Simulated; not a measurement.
Results of a calculation; reference values are marked as such.
All-electron atom: Nd43+ in [He] 2s2 2p5 3s2 3p5 4s1 (not the ground configuration).

Code: a radial shooting solver on a logarithmic mesh with Libxc functionals. Model: scalar-relativistic Kohn-Sham, PBE, spin-polarised, spherical densities, point nucleus; open shells are filled with parallel spins first (spin-orbit coupling, left out, can overturn this in heavy ions).

Energy parts (hartree):
| part | energy |
|---|---|
| total | -7725.4646 |
| kinetic | 8325.9126 |
| electron-nucleus | -16905.0186 |
| Hartree | 978.2892 |
| exchange-correlation | -124.6478 |

Orbitals (lengths in bohr, moments of r in powers of bohr):
| orbital | occ. | eigenvalue (hartree) | <r^2> |
|---|---|---|---|
| 1s up | 1 | -1703.023 | 0.0007590 |
| 1s down | 1 | -1702.485 | 0.0007587 |
| 2s up | 1 | -359.0452 | 0.01162 |
| 2s down | 1 | -358.3120 | 0.01163 |
| 2p up | 3 | -333.1656 | 0.009207 |
| 2p down | 2 | -332.2870 | 0.009224 |
| 3s up | 1 | -138.1204 | 0.06662 |
| 3s down | 1 | -137.6853 | 0.06672 |
| 3p up | 3 | -130.0664 | 0.06380 |
| 3p down | 2 | -129.6078 | 0.06393 |
| 3d up | 0 | -121.2753 | 0.04933 |
| 3d down | 0 | -120.8181 | 0.04945 |
| 4s up | 1 | -71.74307 | 0.2353 |
| 4s down | 0 | -71.33865 | 0.2352 |
| 4p up | 0 | -68.44717 | 0.2368 |
| 4p down | 0 | -68.03629 | 0.2367 |

The highest occupied level is 4s up at -1952.2 eV. The configuration is held as typed, so some empty levels lie below it. Summed over all electrons, <r^2> = 0.7588 bohr^2, which gives a Langevin (diamagnetic) susceptibility term of -0.601 x 10^-6 cm^3/mol.

Time and hardware: the calculation behind this needed 0.18 s on one thread (processor not recorded).
